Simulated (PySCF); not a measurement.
C7H16O.
SMILES: `CC([C@H]([C@H](O)C)C)C`

A linear-response calculation (PySCF, def2-SVPD basis, gas phase, vertical, core orbitals frozen in the response) gave these numbers; the functional is withheld.

Orbital energies (eV): HOMO-3 -9.12, HOMO-2 -8.94, HOMO-1 -8.58, HOMO -7.59, LUMO 0.48, LUMO+1 1.02, LUMO+2 1.27.

```json
{"state": "S1", "E (eV)": "6.88", "f": "0.0088", "main configurations (H = HOMO, L = LUMO)": "H→L (91%)"}
{"state": "S2", "E (eV)": "7.51", "f": "0.0005", "main configurations (H = HOMO, L = LUMO)": "H→L+1 (86%)"}
{"state": "S3", "E (eV)": "7.89", "f": "0.025", "main configurations (H = HOMO, L = LUMO)": "H→L+2 (94%)"}
{"state": "S4", "E (eV)": "7.94", "f": "0.025", "main configurations (H = HOMO, L = LUMO)": "H→L+3 (86%)"}
{"state": "S5", "E (eV)": "7.99", "f": "0.0095", "main configurations (H = HOMO, L = LUMO)": "H-1→L (94%)"}
{"state": "S6", "E (eV)": "8.35", "f": "0.0048", "main configurations (H = HOMO, L = LUMO)": "H-2→L (43%), H→L+4 (43%)"}
```

Triplets (Tamm–Dancoff): T1 6.67 eV, H→L (82%); T2 7.40 eV, H→L+1 (75%), H→L (11%); T3 7.74 eV, H→L+2 (72%), H→L+3 (13%); T4 7.82 eV, H-1→L (84%), H→L+2 (8%).

Vertical ionisation energy by ΔSCF with the same functional: 9.48 eV. Mean static polarisability: 91.1 au.

Question: Which of these was used?
A. CAM-B3LYP
B. PBE0
C. PBE
D. HF

Answer: B. PBE0 is a global hybrid with 25% exact exchange. In this run −ε(HOMO) = 7.59 eV differs from the ΔSCF value by -1.90 eV, and S1 differs from the orbital gap of 8.07 eV by -1.19 eV. The ratio −ε(HOMO)/IP is 0.80. Small neutral molecules mostly give 0.7 to 0.83 with PBE0, 0.5 to 0.7 with PBE, 0.85 to 0.93 with CAM-B3LYP; Hartree–Fock can't fall below 1, since the ion's relaxation only lowers the ΔSCF value. The other options: PBE, a GGA without exact exchange; HF, time-dependent Hartree–Fock, 100% exact exchange; CAM-B3LYP, range-separated, 19% exact exchange at short range and 65% at long range (ω = 0.33 bohr⁻¹).

Level of theory: TDDFT PBE0/def2-SVPD, vertical, gas phase, core orbitals frozen in the response (PySCF). Isolated species at its PBE0-D3(BJ)/def2-SVP geometry (one conformer only).

Conformer computed: `[CH3:1][CH:2]([CH3:3])[C@@H:4]([CH3:5])[C@@H:6]([CH3:7])[OH:8]`: C1–C2–C4–C5 168°, C2–C4–C6–C7 160°, H–O8–C6–C4 -65°.

Timing: the TDDFT PBE0/def2-SVPD run behind this (24 atoms in its input) took 5.4 min (wall time) on one thread (processor not recorded).
